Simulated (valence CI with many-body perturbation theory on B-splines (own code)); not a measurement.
The numbers below are computed, except where a source is named.
## Mc LXXXIII: magnetic and hyperfine properties of the levels

Level of theory: configuration interaction combined with many-body perturbation theory (CI+MBPT): five valence electrons over a frozen Dirac-Fock core [Ar] 3d10, a basis of 11 s, 11 p, 10 d, 8 f, 5 g, 2 h functions for each j, with the one-electron correlation potential Σ1, the two-electron term Σ2, the three-electron term Σ3, Breit, model QED; selected CI, second order for the rest, scaled by the run's own slope (own B-spline code, finite nucleus).

No measured spectrum was set against this ion. As an estimate, large intervals hold to a few tenths of a per cent, small ones and those within an open d or f shell to about a per cent. Among the levels kept, up to 2300 cm⁻¹ of a level comes from second order outside the variational space, and about a tenth of that is noise between levels of different J, which matters for small intervals. The start configuration was taken from a lighter ion of the sequence.

A/g_I is the dipole constant over the nuclear g factor μ/I (μ in nuclear magnetons, uniformly magnetised nucleus), B/Q the quadrupole constant per barn. Both hold the static response of the core; the bare values leave it out. Large factors of s and p1/2 electrons are usually good to 5 to 10 %; those of open d and f shells near neutrality can be off by tens of per cent, and small factors of p3/2, d and f electrons come from cancelling terms and can be off by a factor of two or in sign, in half-filled shells by more. B is blank for J = 1/2, where it vanishes, and for nearly pure S terms. Energies count from the lowest level.

Levels are named by their leading jj configuration (3d3/2^4 stands for four electrons in 3d with j = 3/2), which in mixed levels can hold well under half, so a name can repeat and another be missing. Letters in brackets count levels of one name in rising energy.

```
                             Level  E (Ry)      g  A/g_I (MHz)  A/g_I bare  B/Q (MHz/b)  B/Q bare
        (4s^2 4p1/2^2 4p3/2) J=3/2    0.00  1.323       327000      314000       801000    783000
        (4s^2 4p1/2^2 4d3/2) J=3/2   22.87  0.781       179000      180000       156000    154000
        (4s^2 4p1/2^2 4d5/2) J=5/2   38.18  1.187        61500       62200       119000    115000
        (4s^2 4p1/2^2 4f5/2) J=5/2   62.37  0.842        33600       39400        25000     19900
        (4s^2 4p1/2^2 4f7/2) J=7/2   67.33  1.130        19800       21800        18700      9580
        (4s^2 4p1/2 4p3/2^2) J=3/2   81.17  1.454     -2010000    -1970000        26300     25800
        (4s^2 4p1/2 4p3/2^2) J=5/2   81.82  1.183      2670000     2600000         3110      3120
        (4s^2 4p1/2 4p3/2^2) J=1/2   82.78  0.642     1.20e+07    1.17e+07                       
        (4s 4p1/2^2 4p3/2^2) J=5/2   97.39  1.451      5400000     5260000        74800     73200
        (4s 4p1/2^2 4p3/2^2) J=1/2   99.47  1.991     2.52e+07    2.46e+07                       
        (4s 4p1/2^2 4p3/2^2) J=3/2   99.57  1.177     -4530000    -4430000       -47700    -46800
(4s^2 4p1/2 4p3/2 4d3/2) J=5/2 [a]  103.83  0.956      2010000     1960000       -66500    -64500
(4s^2 4p1/2 4p3/2 4d3/2) J=3/2 [a]  103.98  0.882      1910000     1870000      -471000   -460000
(4s^2 4p1/2 4p3/2 4d3/2) J=1/2 [a]  104.00  0.188      5250000     5140000                       
    (4s^2 4p1/2 4p3/2 4d3/2) J=7/2  104.56  1.001      1930000     1890000       946000    927000
(4s^2 4p1/2 4p3/2 4d3/2) J=5/2 [b]  106.61  1.130      -767000     -751000       868000    850000
(4s^2 4p1/2 4p3/2 4d3/2) J=3/2 [b]  106.94  1.178      -117000     -118000        67000     64900
(4s^2 4p1/2 4p3/2 4d3/2) J=1/2 [b]  107.04  1.664      3890000     3790000                       
(4s^2 4p1/2 4p3/2 4d5/2) J=7/2 [a]  118.05  1.301     -1160000    -1130000       861000    842000
    (4s^2 4p1/2 4p3/2 4d5/2) J=9/2  118.81  1.171      1480000     1440000       913000    893000
(4s^2 4p1/2 4p3/2 4d5/2) J=3/2 [a]  119.06  1.313     -2280000    -2220000      -330000   -323000
(4s^2 4p1/2 4p3/2 4d5/2) J=5/2 [a]  119.32  1.096      2330000     2280000      -580000   -568000
(4s 4p1/2^2 4p3/2 4d3/2) J=5/2 [a]  120.00  1.229      4080000     3980000       279000    273000
(4s 4p1/2^2 4p3/2 4d3/2) J=3/2 [a]  120.06  1.228      1710000     1660000        20000     18800
(4s 4p1/2^2 4p3/2 4d3/2) J=1/2 [a]  120.13  2.245     1.33e+07    1.29e+07                       
(4s^2 4p1/2 4p3/2 4d5/2) J=5/2 [b]  120.46  1.296     -1360000    -1330000       -36000    -35400
(4s^2 4p1/2 4p3/2 4d5/2) J=7/2 [b]  120.75  1.134      1830000     1790000       -87800    -86200
    (4s 4p1/2^2 4p3/2 4d3/2) J=7/2  120.77  1.202      3920000     3830000       937000    919000
(4s^2 4p1/2 4p3/2 4d5/2) J=3/2 [b]  121.12  0.935      3880000     3790000        81500     79600
    (4s^2 4p1/2 4p3/2 4d5/2) J=1/2  121.24  1.218     -4000000    -3900000                       
(4s 4p1/2^2 4p3/2 4d3/2) J=3/2 [b]  122.00  1.006      2190000     2130000      -426000   -417000
(4s 4p1/2^2 4p3/2 4d3/2) J=5/2 [b]  122.52  0.926     -2020000    -1970000       543000    533000
(4s 4p1/2^2 4p3/2 4d3/2) J=1/2 [b]  122.66  0.539      4460000     4360000                       
        (4s^2 4p1/2 4d3/2^2) J=5/2  127.22  0.756      2440000     2390000        37300     36500
        (4s^2 4p1/2 4d3/2^2) J=1/2  129.79  0.639     1.19e+07    1.17e+07                       
        (4s^2 4p1/2 4d3/2^2) J=3/2  130.39  0.804     -2180000    -2120000       -16500    -16200
    (4s 4p1/2^2 4p3/2 4d5/2) J=9/2  133.99  1.323      3020000     2950000       916000    896000
(4s 4p1/2^2 4p3/2 4d5/2) J=5/2 [a]  135.33  1.356      4920000     4810000      -467000   -458000
(4s 4p1/2^2 4p3/2 4d5/2) J=7/2 [a]  135.95  1.252      1170000     1140000       513000    501000
(4s 4p1/2^2 4p3/2 4d5/2) J=3/2 [a]  136.18  1.107     -3320000    -3240000      -461000   -451000
```

Cost: the run behind this took 4.6 min (wall time) on one thread of Arm Neoverse V1. The host was shared with other jobs, which can slow a run.
